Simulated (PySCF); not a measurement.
C₅H₁₂B (SMILES [CH2]B(CC)CC), doublet, at a GFN2-xTB geometry.

Here is a job for PySCF.
```python
from pyscf import gto, scf, dft

mol = gto.M(
    atom='''
C     0.104090    0.618832   -1.643246
B    -0.036732    0.386087   -0.176444
C     1.170714   -0.052867    0.768688
C     2.475888   -0.451678    0.082724
C    -1.475183    0.549100    0.517368
C    -2.264545   -0.751070    0.319084
H     1.021739    0.925032   -2.120996
H    -0.715777    0.526620   -2.339426
H     0.855024   -0.872370    1.420101
H     1.371382    0.787438    1.442632
H     2.317803   -1.301654   -0.577361
H     2.866343    0.371958   -0.510339
H     3.231856   -0.727673    0.816962
H    -1.391054    0.744771    1.587367
H    -2.052474    1.368411    0.085691
H    -2.390189   -0.967764   -0.739213
H    -1.744730   -1.589281    0.777592
H    -3.252049   -0.669828    0.771508
''',
    basis='def2-svp',
    charge=0,
    spin=1,
    verbose=4,
)

mf = dft.UKS(mol)
mf.xc = 'pbe'
mf = mf.density_fit(auxbasis='def2-universal-jkfit')
mf.kernel()
```

### Question
What does this run give for the HOMO energy, total energy, Mulliken (on the basis functions themselves) charges in atom order, dipole moment, number of basis functions?

### Answer

| Item | Result |
|---|---|
| HOMO energy | -5.60 eV |
| total energy | -6042.4316 eV |
| Mulliken (on the basis functions themselves) charges in atom order | C1 0.10, B2 -0.31, C3 -0.03, C4 -0.01, C5 -0.01, C6 -0.03, H7 0.04, H8 0.04, H9 0.03, H10 0.04, H11 0.02, H12 0.02, H13 0.00, H14 0.02, H15 0.02, H16 0.02, H17 0.03, H18 0.02 |
| dipole moment | 0.40 D |
| number of basis functions | 144 |

These values belong to the state on which the SCF converged, which isn't shown to be the lowest.
